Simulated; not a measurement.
Born–Oppenheimer molecular dynamics of BrCl₂H₃Si (7 atoms, charge 0, multiplicity 1). It starts at the highest image of a converged band, a first-order saddle point between two minima.

Theory: RKS LDA/def2-SVP.

| Property | Result |
| --- | --- |
| ensemble | NVE (velocity Verlet) |
| time step | 0.5 fs |
| steps asked | 200 |
| starting velocities drawn for | 300 K |
| seed | 3560 |

Frames 2.5 fs apart, positions in Å, forces in eV/Å.

Velocities at 60 fs (Å/ps):

```
Si 11.00 -4.51 -6.00
H -22.11 21.39 17.82
Cl -1.63 1.45 -0.73
Cl 6.11 9.52 -4.86
H -0.37 2.23 6.35
H -61.21 53.54 39.43
Br -4.80 -4.25 3.79
```

```xyz
7
Properties=species:S:1:pos:R:3:forces:R:3 time_fs=60 energy_less_start_eV=-1.077 T=1966
Si 0.261 -0.527 -0.115 0.04 -0.48 -0.60
H -1.764 1.876 1.852 -0.01 0.43 -0.05
Cl -1.063 -0.563 -1.652 -0.31 -0.18 -0.47
Cl -1.007 -1.101 1.439 0.64 0.80 0.09
H 1.298 -1.604 -0.165 -0.09 -0.01 0.09
H -1.804 2.671 1.790 0.03 -0.50 0.03
Br 1.466 1.262 -0.745 -0.31 -0.08 0.90
7
Properties=species:S:1:pos:R:3:forces:R:3 time_fs=62.5 energy_less_start_eV=-1.087 T=1983
Si 0.288 -0.539 -0.130 -0.72 -0.22 -0.53
H -1.822 1.958 1.895 -0.19 1.19 -0.02
Cl -1.068 -0.559 -1.655 -0.14 -0.23 -0.38
Cl -0.992 -1.077 1.427 0.66 0.76 0.12
H 1.298 -1.602 -0.147 0.28 -0.39 0.01
H -1.954 2.775 1.890 0.21 -1.25 0.00
Br 1.454 1.251 -0.735 -0.10 0.14 0.80
7
Properties=species:S:1:pos:R:3:forces:R:3 time_fs=65 energy_less_start_eV=-1.129 T=2047
Si 0.314 -0.551 -0.147 -1.13 -0.35 -0.44
H -1.887 2.095 1.936 0.27 -0.94 -0.08
Cl -1.072 -0.556 -1.657 0.01 -0.28 -0.32
Cl -0.975 -1.051 1.415 0.67 0.72 0.14
H 1.314 -1.622 -0.128 0.31 -0.40 -0.06
H -2.095 2.819 1.991 -0.25 0.89 0.07
Br 1.442 1.240 -0.725 0.12 0.37 0.69
7
Properties=species:S:1:pos:R:3:forces:R:3 time_fs=67.5 energy_less_start_eV=-1.160 T=2094
Si 0.337 -0.564 -0.165 -1.14 -0.87 -0.32
H -1.940 2.194 1.972 0.05 -0.16 -0.03
Cl -1.077 -0.554 -1.661 0.14 -0.33 -0.27
Cl -0.957 -1.024 1.403 0.67 0.66 0.17
H 1.345 -1.664 -0.114 -0.03 -0.01 -0.14
H -2.247 2.898 2.095 -0.04 0.10 0.02
Br 1.430 1.230 -0.714 0.34 0.61 0.58
7
Properties=species:S:1:pos:R:3:forces:R:3 time_fs=70 energy_less_start_eV=-1.122 T=2037
Si 0.358 -0.579 -0.183 -1.14 -1.33 -0.20
H -1.992 2.283 2.009 -0.67 1.12 0.31
Cl -1.081 -0.552 -1.665 0.25 -0.38 -0.25
Cl -0.937 -0.996 1.392 0.66 0.59 0.21
H 1.376 -1.706 -0.107 -0.33 0.33 -0.22
H -2.399 2.983 2.199 0.69 -1.17 -0.32
Br 1.418 1.220 -0.702 0.53 0.83 0.48
7
Properties=species:S:1:pos:R:3:forces:R:3 time_fs=72.5 energy_less_start_eV=-1.157 T=2090
Si 0.377 -0.597 -0.202 -1.36 -1.41 -0.13
H -2.076 2.425 2.060 0.22 -0.33 -0.12
Cl -1.085 -0.550 -1.669 0.33 -0.43 -0.25
Cl -0.917 -0.967 1.381 0.65 0.51 0.25
H 1.388 -1.731 -0.114 -0.34 0.35 -0.26
H -2.518 3.013 2.288 -0.21 0.29 0.11
Br 1.406 1.211 -0.691 0.70 1.02 0.40
7
Properties=species:S:1:pos:R:3:forces:R:3 time_fs=75 energy_less_start_eV=-1.165 T=2102
Si 0.393 -0.617 -0.221 -1.79 -1.06 -0.12
H -2.148 2.554 2.104 0.49 -0.53 -0.28
Cl -1.088 -0.550 -1.674 0.38 -0.48 -0.26
Cl -0.895 -0.937 1.370 0.63 0.41 0.31
H 1.381 -1.736 -0.135 -0.06 0.02 -0.26
H -2.648 3.054 2.382 -0.48 0.49 0.27
Br 1.395 1.203 -0.679 0.83 1.15 0.34
7
Properties=species:S:1:pos:R:3:forces:R:3 time_fs=77.5 energy_less_start_eV=-1.149 T=2078
Si 0.404 -0.640 -0.240 -2.19 -0.54 -0.15
H -2.201 2.658 2.138 -0.94 0.70 0.55
Cl -1.091 -0.550 -1.679 0.40 -0.53 -0.30
Cl -0.873 -0.906 1.360 0.59 0.30 0.39
H 1.371 -1.741 -0.173 0.28 -0.39 -0.23
H -2.797 3.117 2.487 0.96 -0.73 -0.56
Br 1.385 1.195 -0.666 0.90 1.19 0.30
7
Properties=species:S:1:pos:R:3:forces:R:3 time_fs=80 energy_less_start_eV=-1.202 T=2159
Si 0.411 -0.664 -0.260 -2.14 -0.32 -0.20
H -2.299 2.794 2.198 -0.15 0.06 0.09
Cl -1.093 -0.551 -1.685 0.37 -0.57 -0.35
Cl -0.849 -0.875 1.351 0.55 0.18 0.48
H 1.375 -1.767 -0.223 0.27 -0.42 -0.20
H -2.900 3.146 2.565 0.16 -0.08 -0.09
Br 1.376 1.189 -0.654 0.94 1.15 0.28
7
Properties=species:S:1:pos:R:3:forces:R:3 time_fs=82.5 energy_less_start_eV=-1.215 T=2180
Si 0.414 -0.689 -0.280 -1.63 -0.46 -0.26
H -2.401 2.933 2.260 0.98 -0.41 -0.62
Cl -1.094 -0.553 -1.691 0.29 -0.60 -0.43
Cl -0.825 -0.844 1.342 0.49 0.05 0.58
H 1.394 -1.816 -0.286 -0.10 -0.02 -0.15
H -2.998 3.171 2.640 -0.97 0.39 0.62
Br 1.367 1.183 -0.641 0.94 1.04 0.27
7
Properties=species:S:1:pos:R:3:forces:R:3 time_fs=85 energy_less_start_eV=-1.229 T=2202
Si 0.413 -0.715 -0.301 -1.09 -0.50 -0.36
H -2.463 3.055 2.298 -0.89 0.19 0.58
Cl -1.095 -0.556 -1.698 0.19 -0.62 -0.53
Cl -0.800 -0.812 1.335 0.42 -0.08 0.68
H 1.408 -1.866 -0.358 -0.43 0.34 -0.06
H -3.135 3.212 2.740 0.89 -0.20 -0.59
Br 1.359 1.178 -0.628 0.91 0.87 0.27
7
Properties=species:S:1:pos:R:3:forces:R:3 time_fs=87.5 energy_less_start_eV=-1.257 T=2245
Si 0.410 -0.742 -0.323 -0.81 -0.17 -0.42
H -2.567 3.184 2.362 -0.58 0.04 0.39
Cl -1.096 -0.560 -1.706 0.05 -0.63 -0.63
Cl -0.774 -0.781 1.328 0.35 -0.20 0.77
H 1.397 -1.898 -0.433 -0.45 0.36 0.03
H -3.231 3.245 2.813 0.58 -0.05 -0.39
Br 1.351 1.173 -0.615 0.86 0.65 0.25
```

Of the whole run (100 fs, mean temperature of the second half 2056 K): The conserved energy stayed within 0.11 meV per atom of its start (net change -0.066 meV per atom), so the integration is sound. The kinetic energy rose, since the run started high on the potential surface and went downhill. It ends in pieces (BrCl2HSi + H2), so much of that is their flight and rotation, not heat. A run of 0.1 ps of so small a system gives no equilibrium averages. The orbitals stay closed-shell, which can raise the energy where a bond breaks towards radicals; this wasn't checked here.

Time of the run: 2.5 min on 2 threads of Intel(R) Xeon(R) Platinum 8488C (Sapphire Rapids) (shared host), peak memory 0.16 GiB.
